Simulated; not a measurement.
Reactions of CH7AlBN, SMILES `CB[NH][AlH2]`.

Gas-phase electronic energies from the program, PBE0-D4/def2-TZVP geometries. CCSD(T)/CBS adds triple-zeta CCSD(T) − MP2 to the extrapolated MP2 energy (def2 sets, frozen cores). This one scheme is used for every species. Functionals use def2-TZVPP. def2 core potentials past Kr. For Mg, Te outer-core shells are correlated without core-valence functions, which leaves a few kJ/mol of doubt a bond. One conformer a species, not always the lowest. Close contacts that the SMILES don't draw, and that count in the energies: H···Al 1.95 Å in `CB[NH][AlH2]`.

```tsv
reaction	CCSD/CBS(def2) (eV)	HF/CBS(def2) (eV)	r2SCAN-D4 (eV)	PBE-D4 (eV)	CCSD(T)/CBS(def2) (eV)
`CB[NH][AlH2]` + `C#CF` → `FC#[C][AlH2]` + `CBN`	0.02	-0.15	0.03	0.03	0.04
`CB[NH][AlH2]` + NH₃ → `[NH2][AlH2]` + `CBN`	-0.24	-0.41	-0.19	-0.19	-0.21
`CB[NH][AlH2]` + `O[SiH2][SiH3]` → `CBO[SiH2][SiH3]` + `[NH2][AlH2]`	-0.27	-0.46	-0.19	-0.15	-0.24
`CB[NH][AlH2]` + H–F → `CBF` + `[NH2][AlH2]`	-0.36	-0.71	-0.35	-0.27	-0.30
`CB[NH][AlH2]` + `[AlH3]` → `C[BH][AlH2]` + `[NH2][AlH2]`	1.54	1.47	1.62	1.54	1.58
`CB[NH][AlH2]` + `C=C[SiH2]O[SiH3]` → `B[NH][AlH2]` + `C=C[SiH](C)O[SiH3]`	-0.13	-0.24	-0.03	-0.02	-0.11
`CB[NH][AlH2]` + `NCF` → `FC[NH][AlH2]` + `CBN`	-0.18	-0.30	-0.11	-0.12	-0.15
`CB[NH][AlH2]` + H₂Te → `CB[TeH]` + `[NH2][AlH2]`	0.39	0.41	0.46	0.43	0.39
`CB[NH][AlH2]` + `CCF` → `CBCCF` + `[NH2][AlH2]`	1.17	1.08	1.24	1.24	1.20
`CB[NH][AlH2]` + `[OH][MgH]` → `C[O][MgH]` + `B[NH][AlH2]`	1.01	0.67	1.10	1.07	1.04
```

Largest T1 diagnostic: 0.013, for `CB[TeH]`.

Wall-clock times of runs on species here (2 to 16 atoms): PBE0-D4/def2-TZVPP single point (23 runs), 0.15 to 8 s each on 2 to 4 threads, plus one NVIDIA H100 GPU for one of the runs; PBE0-D4/def2-TZVP vibrational analysis (22 runs), 1.2 s to 7.6 min each on 2 to 4 threads, plus one NVIDIA H100 GPU for one of the runs. They ran on various AMD EPYC, Arm Neoverse and Intel Xeon processors (where recorded). Some hosts and some GPUs were shared, so the times are rough. The program was a development build.
